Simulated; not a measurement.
All-electron atom: Mc I in [Rn] 5f14 6d9 7s2 7p4 (a chosen configuration; the ground configuration is not known).

All-electron calculation, Dirac Kohn-Sham, PBE, spin-unpolarised, spherical densities, finite nucleus; open shells fill j = l - 1/2 first; Fermi nuclear charge, rms radius 6.1 fm (estimated from 0.836 A^(1/3) + 0.57 fm). Program: a radial shooting solver on a logarithmic mesh with Libxc functionals.

Energy parts (eV):
total: -1387219.66
kinetic: 2045207.45
electron-nucleus: -3901040.97
Hartree: 488829.52
exchange-correlation: -20215.66

Orbitals (lengths in bohr, moments of r in powers of bohr; <r^-3> diverges for s and p1/2):
orbital  occ.  eigenvalue (eV)      <r^2>  <r^-3>       <r^4>  small-component weight
1s1/2       2        -205895.7  0.0001280       -   5.250e-08                2.20e-01
2s1/2       2        -42402.24   0.001805       -   6.154e-06                5.49e-02
2p1/2       2        -41460.10   0.001141       -   3.120e-06                5.58e-02
2p3/2       4        -28811.74   0.002288   82240  0.00001039                4.11e-02
3s1/2       2        -11438.56    0.01203       -   0.0002238                1.93e-02
3p1/2       2        -10947.44    0.01041       -   0.0001777                1.95e-02
3p3/2       4        -7874.998    0.01638   22660   0.0004215                1.51e-02
3d3/2       4        -7077.076    0.01195    4114   0.0002518                1.50e-02
3d5/2       6        -6571.233    0.01344    2668   0.0003113                1.41e-02
4s1/2       2        -3316.878    0.05408       -    0.004190                7.58e-03
4p1/2       2        -3069.333    0.05209       -    0.003982                7.54e-03
4p3/2       4        -2186.202    0.07592    6732    0.008321                5.85e-03
4d3/2       4        -1795.653    0.07168    1202    0.007795                5.61e-03
4d5/2       6        -1657.490    0.07834   749.4    0.009255                5.28e-03
4f5/2       6        -1146.074    0.06643   205.7    0.007403                4.92e-03
4f7/2       8        -1105.065    0.06932   185.2    0.008015                4.78e-03
5s1/2       2        -888.6702     0.2072       -     0.05952                2.92e-03
5p1/2       2        -775.3822     0.2133       -     0.06394                2.82e-03
5p3/2       4        -517.7123     0.3062    1959      0.1315                2.13e-03
5d3/2       4        -351.2826     0.3412   319.1      0.1693                1.88e-03
5d5/2       6        -315.5288     0.3728   194.7      0.2023                1.75e-03
5f5/2       6        -117.4516     0.4885   41.15      0.3868                1.32e-03
5f7/2       8        -109.5103     0.5116   36.42      0.4254                1.27e-03
6s1/2       2        -177.1544     0.8316       -      0.9610                9.12e-04
6p1/2       2        -134.4519     0.9323       -       1.230                8.18e-04
6p3/2       4         -76.7154      1.433   412.6       2.943                5.45e-04
6d3/2       4         -26.3735      2.237   47.12       7.930                3.53e-04
6d5/2       5         -21.2834      2.563   27.05       10.59                3.10e-04
7s1/2       2         -19.2489      4.642       -       32.17                1.71e-04
7p1/2       2          -9.3314      6.754       -       73.56                1.16e-04
7p3/2       2          -3.6013      14.12   32.53       345.8                5.22e-05

The highest occupied level is 7p3/2 at -3.601 eV. The electron density at the nucleus is 4.61e+07 e/bohr^3. The density falls to 0.001 e/bohr^3 at r = 4.88 bohr. Summed over all electrons, <r^2> = 97.22 bohr^2, which gives a Langevin (diamagnetic) susceptibility term of -77 x 10^-6 cm^3/mol.

Timing: the calculation behind this took 0.23 s of wall time on one thread (processor not recorded).
